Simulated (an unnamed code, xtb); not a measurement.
**C3H12NPSi: 3 structures ranked**

3 gas-phase structures of C3H12NPSi, from a drawn sample of its isomers (lower ones may exist). Each was relaxed with GFN2-xTB; where two conformers were screened, the lower at r2SCAN-D4/def2-SVP is listed:

A. `CCN(C)[SiH2]P`, a singlet
B. `CC[Si@](C)(N)P`, a singlet
C. `CC(C)[Si@H](N)P`, a singlet

Question: Estimate their order in r2SCAN-D4/def2-SVP energy at these geometries, lowest first.

Answer: Calculated order at r2SCAN-D4/def2-SVP: B (0.0), C (11.0), A (29.7) kcal/mol.

Energies above the lowest of each column, in kcal/mol; the last columns are at B3LYP/def2-SVP geometries and were run for some of them only (a dash: not run or not comparable):

```tsv
structure	GFN2-xTB	HF/STO-3G	r2SCAN-D4/def2-SVP	B3LYP/def2-SVP	CCSD(T)/def2-SVP + ΔMP2/def2-TZVPP
B	18.0	0.0	0.0	0.0	0.0
C	10.6	12.6	11.0	10.0	11.1
A	0.0	23.5	29.7	–	–
```

CCSD(T)/def2-SVP + ΔMP2/def2-TZVPP puts B lowest of those it was run on; GFN2-xTB picks A. Some further structures that were screened fall inside this span and aren't listed. Flexible structures stand in one conformer each, not always the lowest. Frequencies (GFN2-xTB) were run for B, C alone. ΔMP2 is the change of the MP2 energy from the smaller to the larger basis.

Programs: unnamed code, xtb 6.7.1.

Wall-clock times with 18 atoms in the input: unnamed code (12 runs), 0.57 s to 1.7 min each. They ran on 2 threads of Intel Xeon at 2.7 GHz. The times give a sense of scale. The hosts were shared, so the times are rough. The unnamed code was a development build.
